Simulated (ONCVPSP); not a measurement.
## U (Z = 92), ONCV: configuration errors across variants

ONCVPSP 4.0.1 input, shortened (lines: element, Z, core and valence counts, functional; n l f; lmax; l rc ep ncon nbas qcut; lloc lpopt rc5 dvloc0; l nproj debl; icmod fcfact rcfact), LDA (Perdew-Wang 92), fully relativistic:

```
  U 92.00   13    6  -001012      upf
    1    0    2.00
    2    0    2.00
    2    1    6.00
    3    0    2.00
    3    1    6.00
    3    2   10.00
    4    0    2.00
    4    1    6.00
    4    2   10.00
    4    3   14.00
    5    0    2.00
    5    1    6.00
    5    2   10.00
    5    3    3.00
    6    0    2.00
    6    1    6.00
    6    2    1.00
    7    0    1.50
    7    1    0.50
    3
    0    2.30    0.00    4    8    4.70
    1    3.30    0.00    4    8    4.50
    2    3.45    0.00    3    7    5.10
    3    1.45    0.00    4    8   12.90
    4    5    1.25    0.00
    0    2    2.70
    1    2    3.40
    2    1    1.60
    3    2    3.10
    3    2.75    1.15
```

Open shells are filled in proportion to 2j + 1.

All-electron excitation energies from the reference (eV): (1) 5f3 6s2 6p6 6d1 7s2 7p0 -1.577; (2) 5f3 6s2 6p6 6d1 7s1 7p0 5.352; (3) 5f3 6s2 6p6 6d1 7s0 7p0 17.689; (4) 5f3 6s2 6p6 6d0 7s2 7p0 4.007.

A true bound ghost makes a file unfit for plane-wave use even where its test errors are small: the radial tests pick states by their node count and pass the ghost by.

Errors AE − PS in meV (a dash: test not solved or not reliable):

| change | (1) | (2) | (3) | (4) | bound ghosts | GHOST(+) flags above zero |
| --- | --- | --- | --- | --- | --- | --- |
| base | -0.1 | +0.3 | +3.6 | -8.6 | s, p3/2 | d5/2, p1/2, d3/2 |
| all radii but the core radius scaled by about 0.77 (s 1.76, p 2.54, d 2.64, f 1.12 bohr); local potential polynomial inside 0.96 bohr (lpopt 5, dvloc0 0 Ha) | -0.1 | +0.1 | +0.7 | -4.1 | s, p3/2, d5/2, p1/2, d3/2 | s |
| all radii but the core radius scaled by about 0.88 (s 2.02, p 2.92, d 3.04, f 1.28 bohr); local potential polynomial inside 1.10 bohr (lpopt 5, dvloc0 0 Ha) | -0.1 | 0.0 | -0.3 | -6.0 | s, p3/2, d5/2, p1/2, d3/2 | none |
| all radii but the core radius scaled by about 1.07 (s 2.46, p 3.52, d 3.68, f 1.54 bohr); local potential polynomial inside 1.34 bohr (lpopt 5, dvloc0 0 Ha) | -0.1 | +0.1 | +0.5 | -5.5 | s, p3/2 | d5/2, p1/2, d3/2 |
| all radii but the core radius scaled by about 1.18 (s 2.72, p 3.90, d 4.08, f 1.72 bohr); local potential polynomial inside 1.48 bohr (lpopt 5, dvloc0 0 Ha) | -0.2 | -0.1 | -1.2 | -5.2 | s | p3/2, p1/2 |
| all radii but the core radius scaled by about 1.26 (s 2.90, p 4.14, d 4.34, f 1.82 bohr); local potential polynomial inside 1.58 bohr (lpopt 5, dvloc0 0 Ha) | -0.3 | -0.4 | -3.7 | -6.1 | s, p1/2 | none |
| all radii but the core radius scaled by about 1.30 (s 2.98, p 4.28, d 4.48, f 1.88 bohr); local potential polynomial inside 1.62 bohr (lpopt 5, dvloc0 0 Ha) | -0.2 | -0.1 | -5.7 | -2.7 | none | s, p1/2 |

Give the same row for: all radii but the core radius scaled by about 0.95 (s 2.18, p 3.12, d 3.26, f 1.38 bohr); local potential polynomial inside 1.18 bohr (lpopt 5, dvloc0 0 Ha).

–, –, –, –; bound ghosts: s, p3/2, d5/2, p1/2; GHOST(+) flags above zero: none.

Time and hardware: 8 timed runs behind this needed 11 to 14 s of wall time each (median 13 s), on one thread (processor not recorded).
